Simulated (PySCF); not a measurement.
Compound: C4H8OSeSi2.
Bonds: Si1–Se2, Se2–Si3, Si3–C4, C4–C5 (aromatic), C5–C6 (aromatic), C6–C7 (aromatic), C7–O8 (aromatic), C4–O8 (aromatic). Hydrogens: H9, H10, H11 on Si1; H12, H13 on Si3; H14 on C5; H15 on C6; H16 on C7.

Level: PBE0/pcSseg-1 and CAM-B3LYP/def2-SVPD in PySCF, non-relativistic, on one gas-phase PBE0-D3(BJ)/def2-SVP geometry that isn't relaxed in the solvent. The solvent is an IEF-PCM continuum (van der Waals radii × 1.2). The model holds no explicit solvent molecules, cavitation or dispersion. Spin–orbit coupling is left out although an atom past zinc is present.

Gas phase at PBE0/pcSseg-1: HOMO -6.90 eV, LUMO -0.41 eV, dipole 0.60 D.

What does the continuum do to the energy, the frontier levels and the dipole at PBE0/pcSseg-1 in dimethylsulfoxide?

```csv
solvent,ε,E(solvent) − E(gas) (kcal/mol),polarisation term (kcal/mol),distortion of the solute (kcal/mol),HOMO (eV),LUMO (eV),dipole (D)
dimethylsulfoxide,46.83,-3.36,-3.75,0.39,-6.90,-0.41,0.69
```

Polarisation term: ½ Σ q·V over the induced surface charges. Distortion: the rise of the solute's own energy as its density leaves the gas-phase optimum.

Which ESP-fitted charges (PBE0/pcSseg-1) respond most in dimethylsulfoxide (means over atoms taken as equivalent)?

| atoms | environment | gas (e) | solvent (e) | change |
| --- | --- | --- | --- | --- |
| Se2 | selenium bonded to 2 Si | -0.241 | -0.279 | -0.038 |
| H16 | aromatic hydrogen | +0.193 | +0.212 | +0.019 |
| C4 | substituted aromatic carbon | +0.290 | +0.273 | -0.017 |
| H15 | aromatic hydrogen | +0.185 | +0.203 | +0.018 |
| Si1 | SiH3 silicon | +0.319 | +0.335 | +0.016 |
| H14 | aromatic hydrogen | +0.243 | +0.259 | +0.016 |

Gas phase at CAM-B3LYP/def2-SVPD: HOMO -8.14 eV, LUMO 0.51 eV, dipole 0.61 D.

What does the continuum do to the energy, the frontier levels and the dipole at CAM-B3LYP/def2-SVPD in dimethylsulfoxide?

```tsv
solvent	ε	E(solvent) − E(gas) (kcal/mol)	polarisation term (kcal/mol)	distortion of the solute (kcal/mol)	HOMO (eV)	LUMO (eV)	dipole (D)
dimethylsulfoxide	46.83	-3.05	-3.44	0.39	-8.12	0.55	0.67
```

The atom shares or the degeneracy of the HOMO differ from the gas phase in dimethylsulfoxide, so that column needn't follow one orbital.

How does the static polarisability (CAM-B3LYP/def2-SVPD, frozen core, with the continuum's full static response) change?

| medium | isotropic (au) | principal values (au) | ⟨r²⟩ of the electrons (bohr²) |
| --- | --- | --- | --- |
| gas | 132.6 | 93.6, 123.0, 181.3 | 2564.0 |
| dimethylsulfoxide | 184.4 | 139.7, 183.0, 230.6 | 2561.5 |

The isotropic value in dimethylsulfoxide is 1.39 times the gas-phase one; no cavity-field correction is applied. ⟨r²⟩ is taken about the centre of nuclear charge.

Conformer computed: `[SiH3:1][Se:2][SiH2:3][c:4]1[cH:5][cH:6][cH:7][o:8]1`: Si1–Se2–Si3–C4 180°, Se2–Si3–C4–C5 0°.

Wall times with 16 atoms in the input: PBE0/pcSseg-1 NMR shielding (2 runs), 73 to 77 s each; TDDFT CAM-B3LYP/def2-SVPD (2 runs), 2.1 to 9.9 min each. They ran on one thread of Arm Neoverse N1. The times give a sense of scale, and aren't a controlled comparison. The hosts were shared with other jobs.
